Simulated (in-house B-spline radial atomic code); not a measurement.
Response and correlation along the 60-electron series, closed shell [Kr] 4d10 4f14; the second-order energy is extrapolated in partial waves. Computed with a B-spline radial code for spherical atoms: relativistic RPA and second-order many-body perturbation theory on Dirac-Hartree-Fock.

For ions that NIST doesn't list, the configuration is carried over from the isoelectronic series.

```
  ion    Z  dipole polarisability (bohr³)  quadrupole polarisability (bohr⁵)  ratio of RPA to uncoupled dipole  second order correlation energy (Eh)  C6 of two such ions (Eh bohr⁶)
Th30+   90                       0.035823                          0.0092676                           0.94966                               -4.2389                        0.026179
Pa31+   91                       0.032792                          0.0080571                           0.94964                               -4.2436                        0.023088
 U32+   92                       0.030095                          0.0070368                           0.94964                               -4.2488                        0.020432
Np33+   93                        0.02769                           0.006172                           0.94965                               -4.2542                        0.018141
Pu34+   94                              ?                                  ?                                 ?                                     ?                               ?
Am35+   95                       0.023598                           0.004803                           0.94973                               -4.2661                        0.014428
Cm36+   96                              ?                                  ?                                 ?                                     ?                               ?
Bk37+   97                       0.020277                          0.0037894                           0.94983                                -4.279                          0.0116
Cf38+   98                       0.018848                          0.0033814                            0.9499                               -4.2863                         0.01044
Es39+   99                        0.01755                           0.003026                           0.94997                               -4.2936                       0.0094181
Fm40+  100                       0.016368                          0.0027152                           0.95004                               -4.3012                       0.0085147
Md41+  101                       0.015289                          0.0024426                           0.95012                               -4.3091                       0.0077143
No42+  102                              ?                                  ?                                 ?                                     ?                               ?
Lr43+  103                         0.0134                          0.0019909                           0.95029                               -4.3259                         0.00637
Rf44+  104                        0.01257                          0.0018035                           0.95037                               -4.3349                       0.0058048
Db45+  105                       0.011808                          0.0016372                           0.95045                               -4.3443                       0.0052993
Sg46+  106                       0.011105                          0.0014892                           0.95053                                -4.354                       0.0048462
```

(1) Fill in the row of Pu34+.

(2) Fill in the row of Cm36+.

(3) Fill in the row of No42+.

(4) How fast does the dipole polarisability fall along the series?

## Answers

(1) dipole polarisability (bohr³): 0.025534; quadrupole polarisability (bohr⁵): 0.0054346; ratio of RPA to uncoupled dipole: 0.94968; second order correlation energy (Eh): -4.26; C6 of two such ions (Eh bohr⁶): 0.016155.

(2) dipole polarisability (bohr³): 0.021854; quadrupole polarisability (bohr⁵): 0.0042594; ratio of RPA to uncoupled dipole: 0.94977; second order correlation energy (Eh): -4.2723; C6 of two such ions (Eh bohr⁶): 0.012921.

(3) dipole polarisability (bohr³): 0.014303; quadrupole polarisability (bohr⁵): 0.0022027; ratio of RPA to uncoupled dipole: 0.9502; second order correlation energy (Eh): -4.3174; C6 of two such ions (Eh bohr⁶): 0.0070032.

(4) From 0.03582 to 0.01111 bohr³; a fit of its logarithm against log Z from Z = 90 to 106 has slope -7.14.

Cost: 17 timed runs behind this took 8.9 to 19 s of wall time each (median 16 s), on one thread (processor not recorded).
